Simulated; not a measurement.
Gas-phase reaction 2 R1 → P1, each structure at its B3LYP-D3(BJ)/def2-TZVP stationary point, reached from a drawn start (curvature not checked).
R1, I2Ni (SMILES [I][Ni][I]) (charge 0, multiplicity 3, Z-matrix in Å and degrees):
```
Ni
I 1 2.4055
I 1 2.4055 2 179.82
```
P1, I4Ni2 (SMILES [I][Ni]1[I][Ni]([I])[I]1) (charge 0, multiplicity 5):
```xyz
6

Ni     1.7067     0.0038    -0.3472
Ni    -1.7079    -0.0065    -0.3414
I     -0.0060     1.9555    -0.2836
I      0.0052    -1.9576    -0.2669
I      3.9386     0.0119     0.6132
I     -3.9367    -0.0068     0.6259
```

P less R. No zero-point or thermal terms; open shells are unrestricted; no spin–orbit coupling. The spin states of the d-block species are the ones drawn and need not be the lowest.

Correlated levels freeze the cores. In cc and def2 sets filled d and f shells under p-block atoms count as core. CBS(a, b) extrapolates the correlation energy as X⁻³ and adds the Hartree–Fock energy of set b.

The values were computed with an electronic-structure code. Each number belongs to the level named beside it. Elements past Kr take the def2 small-core potentials, without spin–orbit coupling.

Task: What is the computed reaction energy (BLYP/def2-TZVPP)?

Result: -0.75 eV

Task: Predict the reaction energy from MP2/def2-TZVPP.

Result: -1.27 eV

Task: What reaction energy does MP2/CBS(def2-TZVPP, def2-QZVPP) + ΔCCSD(T)/def2-SVP give?

Result: -1.40 eV
